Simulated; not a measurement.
CH$_{5}$BrOSi, SMILES `CO[SiH2]Br`. The species carries charge 0 and has multiplicity 1.

```xyz
9

C     0.262    1.026   -0.897
O    -0.700    0.108   -0.419
Si   -0.475   -0.882    0.851
Br    1.208   -2.289    0.480
H     0.635    1.670   -0.092
H    -0.216    1.651   -1.652
H     1.108    0.503   -1.351
H    -0.106   -0.123    2.071
H    -1.715   -1.664    1.008
```

(1) List the harmonic frequencies (cm⁻¹, unscaled) at PBE0-D4/def2-TZVP. (Estimate.)

(2) Is this a minimum?

(3) Give the ideal-gas thermochemistry at 298.15 K and 1 bar (rigid rotor, harmonic oscillator; point group C1, symmetry number 1).

(4) Rotational constants (cm⁻¹)?

Results:

(1) The program gave: 79, 91, 179, 273, 426, 610, 734, 792, 881, 946, 1155, 1183, 1216, 1480, 1493, 1498, 2235, 2285, 3027, 3096, 3136.

(2) Yes, all 21 modes are real.

(3) Zero-point energy 160.4 kJ/mol; H(298) − E = 179.2 kJ/mol; entropy 341.5 J/(mol·K), of which translation 170.6, rotation 113.7, vibration 57.3; G(298) − E = 77.3 kJ/mol. Modes under 100 cm⁻¹ are hindered rotations or soft bends, so the harmonic entropy is rough.

(4) 0.2564, 0.05857, 0.04998.

Wall-clock times of runs on this molecule (9 atoms): PBE0-D4/def2-TZVP relaxation, 32 s; PBE0-D4/def2-TZVP vibrational analysis, 90 s. They ran on 4 threads of Intel Xeon Platinum 8488C. The hosts were shared, so the times are rough. The program was a development build.
